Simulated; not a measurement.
All-electron atom: Sg3+ in [Hg] 5f14 6p5 6d3 6f1 (not the ground configuration).

Method: scalar-relativistic Kohn-Sham, XLYP, spin-polarised, spherical densities, point nucleus; open shells are filled with parallel spins first (spin-orbit coupling, left out, can overturn this in heavy ions); computed with a radial shooting solver on a logarithmic mesh with Libxc functionals.

Energy parts (eV):
total: -1102975.00
kinetic: 1412601.70
electron-nucleus: -2894460.97
Hartree: 395683.27
exchange-correlation: -16799.00

Orbitals (lengths in bohr, moments of r in powers of bohr; r(max) is where P^2 peaks; r(90%) holds 90 % of the orbital's charge):
| orbital | occ. | eigenvalue (eV) | <r^4> | r(90%) | r(max) |
|---|---|---|---|---|---|
| 1s up | 1 | -166593.6 | 8.655e-08 | 0.0204 | 0.006024 |
| 1s down | 1 | -166593.5 | 8.655e-08 | 0.0204 | 0.006024 |
| 2s up | 1 | -33052.90 | 0.00001096 | 0.0716 | 0.03795 |
| 2s down | 1 | -33052.77 | 0.00001096 | 0.0716 | 0.03795 |
| 2p up | 3 | -25637.84 | 0.00001216 | 0.0734 | 0.03432 |
| 2p down | 3 | -25637.70 | 0.00001216 | 0.0734 | 0.03432 |
| 3s up | 1 | -8736.106 | 0.0003880 | 0.174 | 0.1090 |
| 3s down | 1 | -8736.038 | 0.0003879 | 0.174 | 0.1090 |
| 3p up | 3 | -6743.494 | 0.0005380 | 0.189 | 0.1161 |
| 3p down | 3 | -6743.424 | 0.0005380 | 0.189 | 0.1161 |
| 3d up | 5 | -5415.378 | 0.0004271 | 0.179 | 0.09577 |
| 3d down | 5 | -5415.279 | 0.0004271 | 0.179 | 0.09577 |
| 4s up | 1 | -2436.072 | 0.007362 | 0.361 | 0.2417 |
| 4s down | 1 | -2435.939 | 0.007362 | 0.361 | 0.2417 |
| 4p up | 3 | -1791.120 | 0.01139 | 0.403 | 0.2667 |
| 4p down | 3 | -1790.994 | 0.01138 | 0.403 | 0.2667 |
| 4d up | 5 | -1285.047 | 0.01388 | 0.425 | 0.2692 |
| 4d down | 5 | -1284.904 | 0.01388 | 0.425 | 0.2692 |
| 4f up | 7 | -793.6221 | 0.01323 | 0.421 | 0.2283 |
| 4f down | 7 | -793.4846 | 0.01323 | 0.421 | 0.2283 |
| 5s up | 1 | -618.3682 | 0.1126 | 0.710 | 0.4862 |
| 5s down | 1 | -618.0538 | 0.1126 | 0.710 | 0.4862 |
| 5p up | 3 | -407.9829 | 0.2006 | 0.821 | 0.5516 |
| 5p down | 3 | -407.7064 | 0.2004 | 0.821 | 0.5517 |
| 5d up | 5 | -229.2174 | 0.3660 | 0.957 | 0.6103 |
| 5d down | 5 | -228.9045 | 0.3636 | 0.956 | 0.6104 |
| 5f up | 7 | -65.6385 | 1.362 | 1.32 | 0.7032 |
| 5f down | 7 | -64.8676 | 1.302 | 1.31 | 0.7021 |
| 6s up | 1 | -127.3180 | 2.329 | 1.52 | 0.9945 |
| 6s down | 1 | -125.8320 | 2.279 | 1.51 | 0.9911 |
| 6p up | 3 | -75.5851 | 5.883 | 1.92 | 1.212 |
| 6p down | 2 | -73.3066 | 5.843 | 1.91 | 1.204 |
| 6d up | 3 | -35.1330 | 24.57 | 2.75 | 1.610 |
| 6d down | 0 | -32.7896 | 26.78 | 2.82 | 1.614 |
| 6f up | 1 | -12.4790 | 436.0 | 5.70 | 3.294 |
| 7s up | 0 | -34.3425 | 61.10 | 3.44 | 2.244 |
| 7s down | 0 | -32.8182 | 63.92 | 3.47 | 2.283 |
| 7p up | 0 | -23.1854 | 167.4 | 4.43 | 2.891 |
| 7d up | 0 | -13.7839 | 690.8 | 6.32 | 4.185 |
| 7f up | 0 | -7.0741 | 5493 | 10.6 | 7.592 |

The highest occupied level is 6f up at -12.479 eV. The configuration is held as typed, so some empty levels lie below it. The density falls to 0.001 e/bohr^3 at r = 4.42 bohr. Spin moment in Bohr magnetons: 5.

Run time: the run behind this needed 0.46 s (wall time) on one thread (processor not recorded).
